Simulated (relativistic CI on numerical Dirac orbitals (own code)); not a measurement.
**Level scheme of Ta²⁰⁺**

These numbers are calculated, not measured: Dirac-Coulomb-Breit CI, separate exchange-only KLI orbitals for each configuration, model QED (radiative potential, 1s self-energy scaled to tabulated hydrogen-like ionisation energies), unscaled Slater integrals (own radial code, finite nucleus).

Configuration list (outside the closed core [Ar] 3d10 4d10): 4s²4p⁶4f⁷, 4s²4p⁶4f⁶5s, 4s²4p⁶4f⁵5s², 4s²4p⁶4f⁶5p, 4s²4p⁶4f⁵5s5p, 4s²4p⁵4f⁸, 4s²4p⁶4f⁶6s, 4s4p⁶4f⁸, 4s²4p⁶4f⁶7s, 4p⁶4f⁹. Levels of other configurations are missing.

The lowest level is 4s²4p⁶4f⁷ ⁸S°7/2, with 90 % of that term; Hund's rules for 4s²4p⁶4f⁷ give ⁸S° with J = 7/2, in agreement.

```csv
No.,Configuration,Term,J,E (eV),%,Lifetime (s),jj configuration (%)
1,4s²4p⁶4f⁷,⁸S°,7/2,0.0000,90,,4f5/2^4 4f7/2^3 (35)
2,4s²4p⁶4f⁷,⁶P°,7/2,7.7295,42,1.34e-03,4f7/2 (40)
3,4s²4p⁶4f⁷,⁶P°,5/2,8.2758,63,1.49e-03,4f5/2^4 4f7/2^3 (44)
4,4s²4p⁶4f⁷,⁶P°,3/2,8.7133,75,4.99e-01,4f5/2^4 4f7/2^3 (44)
5,4s²4p⁶4f⁷,⁶I°,7/2,8.8218,71,2.61e-02,4f5/2^5 4f7/2^2 (40)
6,4s²4p⁶4f⁷,⁶I°,9/2,9.1584,79,1.57e-01,4f5/2^5 4f7/2^2 (36)
7,4s²4p⁶4f⁷,⁶I°,17/2,9.2142,86,,4f5/2^4 4f7/2^3 (39)
8,4s²4p⁶4f⁷,⁶I°,11/2,9.4290,87,1.02e+00,4f5/2^4 4f7/2^3 (45)
9,4s²4p⁶4f⁷,⁶I°,15/2,9.5391,91,1.12e+00,4f5/2^4 4f7/2^3 (44)
10,4s²4p⁶4f⁷,⁶I°,13/2,9.5562,89,9.74e+00,4f5/2^4 4f7/2^3 (39)
11,4s²4p⁶4f⁷,⁶D°,9/2,10.2147,73,9.91e-03,4f5/2^4 4f7/2^3 (53)
12,4s²4p⁶4f⁷,⁶D°,7/2,10.9210,55,3.18e-03,4f5/2^4 4f7/2^3 (37)
13,4s²4p⁶4f⁷,⁶D°,1/2,11.0707,96,6.23e-03,4f5/2^3 4f7/2^4 (47)
14,4s²4p⁶4f⁷,⁶D°,3/2,11.2471,72,7.10e-03,4f5/2^3 4f7/2^4 (40)
15,4s²4p⁶4f⁷,⁶D°,5/2,11.2765,55,3.12e-03,4f5/2^3 4f7/2^4 (39)
16,4s²4p⁶4f⁷,⁴G°,7/2,11.9791,13,1.59e-03,4f5/2^4 4f7/2^3 (35)
17,4s²4p⁶4f⁷,⁶G°,5/2,12.5045,25,2.66e-03,4f5/2^5 4f7/2^2 (57)
18,4s²4p⁶4f⁷,⁶G°,11/2,12.8265,41,1.12e-02,4f5/2^4 4f7/2^3 (48)
19,4s²4p⁶4f⁷,⁶G°,9/2,12.9834,44,1.02e-02,4f5/2^5 4f7/2^2 (39)
20,4s²4p⁶4f⁷,⁶G°,3/2,13.1871,40,5.06e-03,4f5/2^4 4f7/2^3 (64)
21,4s²4p⁶4f⁷,⁴N°,17/2,13.3975,40,7.62e-03,4f5/2^5 4f7/2^2 (59)
22,4s²4p⁶4f⁷,⁶G°,13/2,13.6464,65,1.05e-02,4f5/2^4 4f7/2^3 (35)
23,4s²4p⁶4f⁷,⁶G°,7/2,13.6660,44,3.30e-03,4f5/2^4 4f7/2^3 (47)
24,4s²4p⁶4f⁷,⁴G°,9/2,13.8138,27,2.63e-03,4f5/2^5 4f7/2^2 (41)
25,4s²4p⁶4f⁷,⁶F°,1/2,14.0907,49,7.17e-03,4f5/2^4 4f7/2^3 (44)
26,4s²4p⁶4f⁷,⁴G°,11/2,14.2153,28,7.82e-03,4f5/2^5 4f7/2^2 (43)
27,4s²4p⁶4f⁷,⁴H°,13/2,14.2613,28,8.68e-03,4f5/2^5 4f7/2^2 (44)
28,4s²4p⁶4f⁷,⁴N°,19/2,14.3488,64,5.28e-02,4f5/2^4 4f7/2^3 (81)
29,4s²4p⁶4f⁷,⁴N°,23/2,14.4091,81,,4f5/2^4 4f7/2^3 (67)
30,4s²4p⁶4f⁷,⁶G°,5/2,14.5858,34,3.51e-03,4f5/2^4 4f7/2^3 (55)
31,4s²4p⁶4f⁷,⁶F°,7/2,14.6646,30,9.21e-03,4f5/2^4 4f7/2^3 (49)
32,4s²4p⁶4f⁷,⁴L°,13/2,14.7636,41,6.96e-03,4f5/2^4 4f7/2^3 (68)
33,4s²4p⁶4f⁷,⁴N°,21/2,14.7671,89,5.06e-01,4f5/2^3 4f7/2^4 (50)
34,4s²4p⁶4f⁷,⁴L°,15/2,14.8313,59,4.11e-03,4f5/2^4 4f7/2^3 (51)
35,4s²4p⁶4f⁷,⁶G°,3/2,14.8606,39,4.58e-03,4f5/2^3 4f7/2^4 (52)
36,4s²4p⁶4f⁷,⁴H°,7/2,14.9587,36,1.07e-03,4f5/2^4 4f7/2^3 (27)
37,4s²4p⁶4f⁷,⁶F°,5/2,15.0042,29,2.41e-03,4f5/2^3 4f7/2^4 (42)
38,4s²4p⁶4f⁷,⁴N°,17/2,15.0327,37,3.76e-03,4f5/2^3 4f7/2^4 (58)
39,4s²4p⁶4f⁷,⁶G°,9/2,15.2227,28,6.39e-03,4f5/2^4 4f7/2^3 (44)
40,4s²4p⁶4f⁷,⁶F°,11/2,15.2323,26,4.07e-03,4f5/2^4 4f7/2^3 (43)
41,4s²4p⁶4f⁷,⁶H°,5/2,15.4033,22,3.75e-03,4f5/2^4 4f7/2^3 (44)
42,4s²4p⁶4f⁷,⁴K°,11/2,15.4177,38,2.38e-03,4f5/2^4 4f7/2^3 (63)
43,4s²4p⁶4f⁷,⁶H°,15/2,15.4441,54,9.62e-03,4f5/2^4 4f7/2^3 (45)
44,4s²4p⁶4f⁷,⁶F°,3/2,15.4878,47,3.19e-03,4f5/2^3 4f7/2^4 (53)
45,4s²4p⁶4f⁷,⁶H°,9/2,15.6004,30,9.16e-03,4f5/2^4 4f7/2^3 (42)
```

Energies count from the lowest computed level; ° marks odd parity; lifetimes are radiative, by E1, M1, E2, M2 decay to levels of this space only; some are left blank where a channel outside the calculation adds to the decay or the decay crosses a small, uncertain gap. Filled j subshells are mostly left out of the jj labels.

The mean weight of the leading LS term, summed over parents, in these 45 levels is 52 %, and that of the leading jj configuration (from the same eigenvectors) 47 %.

At this charge energies of transitions that change n are usually good to better than 1 %, and those within a shell (Δn = 0) to a few per cent. Terms inside the open d or f shell come out 10 to 20 % too wide with unscaled integrals.

LS names give the leading component of a level, which can be under half, so a name can repeat, a term be missing and a line seem to break the LS rules.

The run behind this took 11 s on one thread (processor not recorded).
